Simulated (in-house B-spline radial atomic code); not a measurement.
Ionisation energies along the 62-electron series, configuration [Kr] 4d10 4f14 5s2, as differences of self-consistent energies. Dirac energy differences include first-order Breit, QED and recoil terms. NIST's values go from ground level to ground level; the uncertainty of those that are theory runs from under 0.1 % in few-electron ions to several per cent in heavy many-electron ones. Computed with a radial B-spline atomic code at the basis-set limit: Dirac-Hartree-Fock, average of the configuration, finite nuclei.

```json
{"ion": "Hg18+", "configuration after": "[Kr] 4d10 4f13 5s2", "ionisation energy (eV)": "507.4", "IE/(q+1)² (eV)": "1.4056", "-ε less Coulomb ΔSCF (eV)": "-", "Breit and QED recoil part (eV)": "0.085135", "tabulated value (eV)": "477", "tabulated kind": "tabulated theory", "computed minus tabulated (eV)": "30.4"}
{"ion": "Tl19+", "configuration after": "[Kr] 4d10 4f13 5s2", "ionisation energy (eV)": "?", "IE/(q+1)² (eV)": "?", "-ε less Coulomb ΔSCF (eV)": "?", "Breit and QED recoil part (eV)": "?", "tabulated value (eV)": "?", "tabulated kind": "tabulated theory", "computed minus tabulated (eV)": "?"}
{"ion": "Po22+", "configuration after": "[Kr] 4d10 4f14 5s1", "ionisation energy (eV)": "650.0", "IE/(q+1)² (eV)": "1.2288", "-ε less Coulomb ΔSCF (eV)": "0.47599", "Breit and QED recoil part (eV)": "-1.063", "tabulated value (eV)": "670", "tabulated kind": "tabulated theory", "computed minus tabulated (eV)": "-20.0"}
{"ion": "At23+", "configuration after": "[Kr] 4d10 4f14 5s1", "ionisation energy (eV)": "695.0", "IE/(q+1)² (eV)": "1.2065", "-ε less Coulomb ΔSCF (eV)": "0.476", "Breit and QED recoil part (eV)": "-1.1476", "tabulated value (eV)": "720", "tabulated kind": "tabulated theory", "computed minus tabulated (eV)": "-25.0"}
{"ion": "Rn24+", "configuration after": "[Kr] 4d10 4f14 5s1", "ionisation energy (eV)": "741.3", "IE/(q+1)² (eV)": "1.1861", "-ε less Coulomb ΔSCF (eV)": "0.47666", "Breit and QED recoil part (eV)": "-1.2364", "tabulated value (eV)": "760", "tabulated kind": "tabulated theory", "computed minus tabulated (eV)": "-18.7"}
{"ion": "Fr25+", "configuration after": "[Kr] 4d10 4f14 5s1", "ionisation energy (eV)": "789.1", "IE/(q+1)² (eV)": "1.1673", "-ε less Coulomb ΔSCF (eV)": "0.47796", "Breit and QED recoil part (eV)": "-1.3303", "tabulated value (eV)": "810", "tabulated kind": "tabulated theory", "computed minus tabulated (eV)": "-20.9"}
{"ion": "Ra26+", "configuration after": "[Kr] 4d10 4f14 5s1", "ionisation energy (eV)": "838.4", "IE/(q+1)² (eV)": "1.15", "-ε less Coulomb ΔSCF (eV)": "0.4798", "Breit and QED recoil part (eV)": "-1.4292", "tabulated value (eV)": "860", "tabulated kind": "tabulated theory", "computed minus tabulated (eV)": "-21.6"}
{"ion": "Ac27+", "configuration after": "[Kr] 4d10 4f14 5s1", "ionisation energy (eV)": "?", "IE/(q+1)² (eV)": "?", "-ε less Coulomb ΔSCF (eV)": "?", "Breit and QED recoil part (eV)": "?", "tabulated value (eV)": "?", "tabulated kind": "tabulated theory", "computed minus tabulated (eV)": "?"}
{"ion": "Th28+", "configuration after": "[Kr] 4d10 4f14 5s1", "ionisation energy (eV)": "941.3", "IE/(q+1)² (eV)": "1.1193", "-ε less Coulomb ΔSCF (eV)": "0.48492", "Breit and QED recoil part (eV)": "-1.6426", "tabulated value (eV)": "970", "tabulated kind": "tabulated theory", "computed minus tabulated (eV)": "-28.7"}
{"ion": "Pa29+", "configuration after": "[Kr] 4d10 4f14 5s1", "ionisation energy (eV)": "995.1", "IE/(q+1)² (eV)": "1.1057", "-ε less Coulomb ΔSCF (eV)": "0.48817", "Breit and QED recoil part (eV)": "-1.7579", "tabulated value (eV)": "1020", "tabulated kind": "tabulated theory", "computed minus tabulated (eV)": "-24.9"}
{"ion": "U30+", "configuration after": "[Kr] 4d10 4f14 5s1", "ionisation energy (eV)": "1050.4", "IE/(q+1)² (eV)": "1.093", "-ε less Coulomb ΔSCF (eV)": "0.49173", "Breit and QED recoil part (eV)": "-1.8779", "tabulated value (eV)": "1070", "tabulated kind": "tabulated theory", "computed minus tabulated (eV)": "-19.6"}
{"ion": "Np31+", "configuration after": "[Kr] 4d10 4f14 5s1", "ionisation energy (eV)": "?", "IE/(q+1)² (eV)": "?", "-ε less Coulomb ΔSCF (eV)": "?", "Breit and QED recoil part (eV)": "?", "tabulated value (eV)": "?", "tabulated kind": "tabulated theory", "computed minus tabulated (eV)": "?"}
{"ion": "Pu32+", "configuration after": "[Kr] 4d10 4f14 5s1", "ionisation energy (eV)": "1165.6", "IE/(q+1)² (eV)": "1.0703", "-ε less Coulomb ΔSCF (eV)": "0.50006", "Breit and QED recoil part (eV)": "-2.137", "tabulated value (eV)": "1180", "tabulated kind": "tabulated theory", "computed minus tabulated (eV)": "-14.4"}
{"ion": "Am33+", "configuration after": "[Kr] 4d10 4f14 5s1", "ionisation energy (eV)": "1225.5", "IE/(q+1)² (eV)": "1.0601", "-ε less Coulomb ΔSCF (eV)": "0.50476", "Breit and QED recoil part (eV)": "-2.2759", "tabulated value (eV)": "1240", "tabulated kind": "tabulated theory", "computed minus tabulated (eV)": "-14.5"}
{"ion": "Cm34+", "configuration after": "[Kr] 4d10 4f14 5s1", "ionisation energy (eV)": "1287.1", "IE/(q+1)² (eV)": "1.0507", "-ε less Coulomb ΔSCF (eV)": "0.50985", "Breit and QED recoil part (eV)": "-2.4222", "tabulated value (eV)": "1300", "tabulated kind": "tabulated theory", "computed minus tabulated (eV)": "-12.9"}
```

**Question.** Fill in the row of Tl19+.

**Answer.** ionisation energy (eV): 555.8; IE/(q+1)² (eV): 1.3896; Breit and QED recoil part (eV): 0.077055; tabulated value (eV): 520; computed minus tabulated (eV): 35.8.

**Question.** Fill in the row of Ac27+.

**Answer.** ionisation energy (eV): 889.1; IE/(q+1)² (eV): 1.1341; -ε less Coulomb ΔSCF (eV): 0.48216; Breit and QED recoil part (eV): -1.5335; tabulated value (eV): 920; computed minus tabulated (eV): -30.9.

**Question.** Fill in the row of Np31+.

**Answer.** ionisation energy (eV): 1107.2; IE/(q+1)² (eV): 1.0812; -ε less Coulomb ΔSCF (eV): 0.49577; Breit and QED recoil part (eV): -2.0051; tabulated value (eV): 1130; computed minus tabulated (eV): -22.8.

Where a p, d or f electron is removed, the computed value is a mean over both j, so part of the spin-orbit splitting enters the gap to the tabulated one, beside averaging over terms, missing correlation and the tabulated value's own uncertainty.

Run times: 30 timed runs behind this took 0.61 to 1.6 s of wall time each (median 1 s), on one thread (processor not recorded).
